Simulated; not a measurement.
A set of 12 reactions (ligand exchange), with CCSD(T)/CBS values in kJ/mol:

| reaction | ΔE |
| --- | --- |
| `O[SiH2][GeH2][SH]` + `CC(=N)O` → `CC(=N)O[SiH2]O` + `[SH][GeH3]` | -105.1 |
| `B[SiH](O)[SiH3]` + H₂Se → `O[SiH]([SiH3])[SeH]` + BH₃ | -90.1 |
| `C=C(I)BC` + `NCF` → `CBNCF` + `C=CI` | -97.3 |
| `CO[SiH](N)N` + H₂S → `N[SiH](N)S` + CH₃OH | 46.2 |
| `FB(Cl)[SeH]` + `O[SiH3]` → `FB(Cl)O[SiH3]` + H₂Se | -73.2 |
| `C[SiH2]C[SiH2]F` + `CN[SiH3]` → `C[SiH2]N(C)[SiH3]` + `C[SiH2]F` | -53.9 |
| `FCCC[SiH3]` + `[OH][In]([F])[F]` → `[F][In]([F])[O][SiH3]` + `CCCF` | -106.2 |
| `[CH3][GeH2][B](O)O` + `C[SiH2][TeH]` → `C[SiH2][Te]B(O)O` + `[CH3][GeH3]` | -59.6 |
| `C=[C]([SiH3])[GeH3]` + `[OH][Al]([SH])[SH]` → `[SiH3][O][Al]([SH])[SH]` + `C=[CH][GeH3]` | -104.0 |
| `N#[C][Ge]([F])([F])[Cl]` + H–F → `[F][Ge]([F])([F])[Cl]` + `C#N` | -54.8 |
| `C[SiH](N)[SeH]` + H₂Se → `[SeH][SeH]` + `C[SiH2]N` | 77.4 |
| `[SiH3]OC[SiH2]Cl` + `O=C(O)O` → `O=C(O)O[SiH3]` + `OC[SiH2]Cl` | 5.2 |

Program: an electronic-structure code. Geometries: PBE0-D4/def2-TZVP. ΔE: electronic, gas phase. CBS: MP2 limit from def2 TZ/QZ plus the TZ coupled-cluster correction, frozen cores. This one scheme is used for every species. Functionals use def2-TZVPP. B3LYP here is the variant with VWN-RPA as its local correlation; programs differ in this. Elements past krypton have def2 core potentials. For Ge, I, In, Se, Te outer-core shells are correlated without core-valence functions, which leaves a few kJ/mol of doubt a bond. Scalar relativity is left out up to krypton. Each species was taken in one conformer, which may not be the lowest.

(1) Give the mean, mean absolute and largest difference (level minus CCSD(T)/CBS, kJ/mol) for: PBE-D4, PBE0-D4, ωB97X-V, ωB97M-V, B2PLYP, PBE, r2SCAN, B3LYP, SCS-MP2/def2-TZVPP, CCSD/def2-TZVPP, CCSD(T)/def2-TZVPP, HF/def2-QZVPP, SCS-MP2/def2-QZVPP, HF/CBS(def2). (An estimate is asked.)

The largest T1 diagnostic in the set is 0.018, for `[OH][In]([F])[F]` (customary mark 0.02).

CCSD(T)/CBS is a level of theory with its own doubt, and the functionals carry their triple-zeta basis error, so these figures describe this set and don't rank the functionals.

Results:

(1) The calculation gave: 
| level | mean | mean absolute | largest |
| --- | --- | --- | --- |
| PBE-D4 | 5.9 | 9.7 | 19.9 |
| PBE0-D4 | 3.2 | 5.5 | 13.2 |
| ωB97X-V | -0.7 | 3.3 | -9.5 |
| ωB97M-V | -1.0 | 3.0 | -7.0 |
| B2PLYP | -2.3 | 4.1 | -9.3 |
| PBE | 5.3 | 10.7 | 21.4 |
| r2SCAN | 0.1 | 3.4 | -11.6 |
| B3LYP | -1.9 | 7.0 | -17.1 |
| SCS-MP2/def2-TZVPP | -3.0 | 4.2 | -8.5 |
| CCSD/def2-TZVPP | -1.2 | 4.0 | -7.5 |
| CCSD(T)/def2-TZVPP | -0.1 | 2.1 | 5.0 |
| HF/def2-QZVPP | -11.5 | 14.9 | -31.3 |
| SCS-MP2/def2-QZVPP | -3.3 | 4.1 | -7.6 |
| HF/CBS(def2) | -11.7 | 15.0 | -31.6 |

Wall times of runs on species here (2 to 16 atoms): PBE-D4/def2-TZVPP single point (46 runs), 0.2 to 14 s each on 2 to 4 threads, plus one NVIDIA H100 GPU for 4 of the runs; wB97X-V/def2-TZVPP single point (46 runs), 0.4 to 15 s each on 2 to 4 threads, plus one NVIDIA H100 GPU for 4 of the runs; MP2/def2-QZVPP single point (38 runs), 4 to 38 s each on 2 to 4 threads, plus one NVIDIA H100 GPU for 4 of the runs; PBE0-D4/def2-TZVP vibrational analysis (34 runs), 1.2 s to 3.7 min each on 2 to 4 threads, plus one NVIDIA H100 GPU for one of the runs. They ran on various AMD EPYC, Arm Neoverse and Intel Xeon processors (where recorded). Some hosts and some GPUs were shared with other jobs. The program was a development build.
